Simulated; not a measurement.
Q: The table gives one normalised radial function P(r) = r R(r) (large component) of Cm+ in [Rn] 5f7 6d1 7p1 (r in bohr). Method: Dirac Kohn-Sham, PBE, spin-unpolarised, spherical densities, finite nucleus; open shells fill j = l - 1/2 first; Fermi nuclear charge, rms radius 5.8153 fm; computed with a radial shooting solver on a logarithmic mesh with Libxc functionals.

r            P
0.0008551   0.0037
0.001187    0.0049
0.001648    0.0066
0.002288    0.0091
0.003176    0.0125
0.004408    0.0172
0.00612     0.0238
0.008495    0.0324
0.01179     0.0426
0.01637     0.0522
0.02273     0.0563
0.03155     0.0466
0.04379     0.0147
0.06079    -0.0358
0.08439    -0.0754
0.1172     -0.0541
0.1626      0.0390
0.2258      0.1079
0.3134      0.0290
0.4351     -0.1282
0.5991     -0.1219
0.8317      0.0982
1.155       0.2539
1.603       0.1163
2.225      -0.2217
3.089      -0.4975
4.288      -0.5332
5.952      -0.3421
8.262      -0.1254
11.47      -0.0221
15.92      -0.0015

Which n and l does it have? It may be an empty orbital.

A: n = 7, l = 1: the number of nodes gives n - l - 1 = 5, the rise at small r points to l (for j = l - 1/2 the large component starts outside the nucleus as r^gamma with gamma = sqrt(l^2 - (Z/c)^2) = 0.71 and the r^(l+1) term takes over further out; the orbital of l - 1 with the same j starts with the same power, but with a larger coefficient, and does not steepen), and the extent must fit the shell. The curve is that of 7p1/2; the two j differ most near the nucleus, where j = l - 1/2 has the larger amplitude, and in heavy atoms j = l - 1/2 is also the more compact. 7p1/2: eigenvalue -6.802 eV, 5 radial nodes at r = 0.0486, 0.144, 0.333, 0.732, 1.81 bohr, <r> = 4.35 bohr, 90 % of the charge inside 6.32 bohr.

Cost: the run behind this took 0.25 s of wall time on one thread (processor not recorded).
